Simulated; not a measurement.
Reactions of Cl2H2OSTi (`[OH][Ti]([SH])([Cl])[Cl]`).

Calculated with an electronic-structure code (gas phase, PBE0-D4/def2-TZVP geometries, no zero-point term in ΔE). CCSD(T)/CBS is the MP2 limit (def2-TZVPP, def2-QZVPP) plus CCSD(T) − MP2 in def2-TZVPP, frozen cores. This one scheme is used for every species. DFT in def2-TZVPP. Elements past krypton have def2 core potentials. For Ga, Ge, In, Ti outer-core shells are correlated without core-valence functions, which leaves a few kJ/mol of doubt a bond. Scalar relativity is left out up to krypton. Each species was taken in one conformer, which may not be the lowest.

| reaction | MP2/CBS(def2) (eV) | B2PLYP (eV) | ωB97X-V (eV) | CCSD/CBS(def2) (eV) | CCSD(T)/CBS(def2) (eV) |
| --- | --- | --- | --- | --- | --- |
| `[OH][Ti]([SH])([Cl])[Cl]` + `CCCCCC` → `[CH3][Ti]([OH])([Cl])[Cl]` + `CCCCCS` | 1.30 | 1.33 | 1.16 | 1.08 | 1.21 |
| `[OH][Ti]([SH])([Cl])[Cl]` + `[SH][InH][SH]` → `[SH][Ti]([SH])([Cl])[Cl]` + `[OH][InH][SH]` | 0.82 | 0.95 | 1.13 | 1.07 | 0.96 |
| `[OH][Ti]([SH])([Cl])[Cl]` + `[NH2][Ge]([Cl])([Cl])[Cl]` → `[NH2][Ti]([OH])([Cl])[Cl]` + `[SH][Ge]([Cl])([Cl])[Cl]` | -0.01 | -0.03 | -0.13 | -0.14 | -0.08 |
| `[OH][Ti]([SH])([Cl])[Cl]` + `O[SiH2]O[SiH2][SiH3]` → `[OH][Ti]([OH])([Cl])[Cl]` + `[SiH3][SiH2]O[SiH2]S` | 0.25 | 0.21 | 0.02 | 0.10 | 0.16 |
| `[OH][Ti]([SH])([Cl])[Cl]` + `NB(O)CF` → `[F][Ti]([SH])([Cl])[Cl]` + `NB(O)CO` | -0.17 | -0.20 | -0.22 | -0.18 | -0.18 |
| `[OH][Ti]([SH])([Cl])[Cl]` + `FB(F)F` → `[OH][Ti]([F])([SH])[Cl]` + `FB(F)Cl` | 0.68 | 0.55 | 0.38 | 0.54 | 0.58 |
| `[OH][Ti]([SH])([Cl])[Cl]` + CH₄ → `[CH3][Ti]([OH])([Cl])[Cl]` + H₂S | 1.37 | 1.39 | 1.19 | 1.09 | 1.24 |
| `[OH][Ti]([SH])([Cl])[Cl]` + `CC1=CC(C(F)(F)F)=[O+][Ti-]([Cl])([Cl])([Cl])[O]1` → `CC1=CC(C(F)(F)F)=[O+][Ti-]([OH])([Cl])([Cl])[O]1` + `[SH][Ti]([Cl])([Cl])[Cl]` | -0.03 | 0.01 | 0.03 | 0.00 | 0.00 |
| `[OH][Ti]([SH])([Cl])[Cl]` + `C[S][Ga]([CH3])[F]` → `C[S][Ti]([OH])([Cl])[Cl]` + `[CH3][Ga]([F])[SH]` | -0.18 | -0.15 | -0.12 | -0.13 | -0.15 |
| `[OH][Ti]([SH])([Cl])[Cl]` + `[F][Ge]([F])([F])[F]` → `[OH][Ti]([F])([Cl])[Cl]` + `[F][Ge]([F])([F])[SH]` | -0.49 | -0.63 | -0.80 | -0.70 | -0.62 |

Largest T1 diagnostic: 0.027, for `[SH][Ti]([SH])([Cl])[Cl]`, so its coupled-cluster energy is less sure.

Wall-clock times of runs on species here (3 to 20 atoms): PBE0-D4/def2-TZVPP single point (30 runs), 0.25 to 8.6 s each on 2 to 11 threads, plus one NVIDIA H100 GPU for 5 of the runs; CCSD(T)/def2-QZVPP single point (6 runs), 3.9 to 14 s each on 2 to 4 threads, plus one NVIDIA H100 GPU for 3 of the runs; PBE0-D4/def2-TZVP relaxation (30 runs), 0.6 to 90 s each on 2 to 11 threads, plus one NVIDIA H100 GPU for 6 of the runs; PBE0-D4/def2-TZVP vibrational analysis (20 runs), 1.7 s to 3.7 min each on 2 to 4 threads. They ran on various AMD EPYC, Arm Neoverse and Intel Xeon processors (where recorded). Some hosts and some GPUs were shared, so the times are rough. The program was a development build.
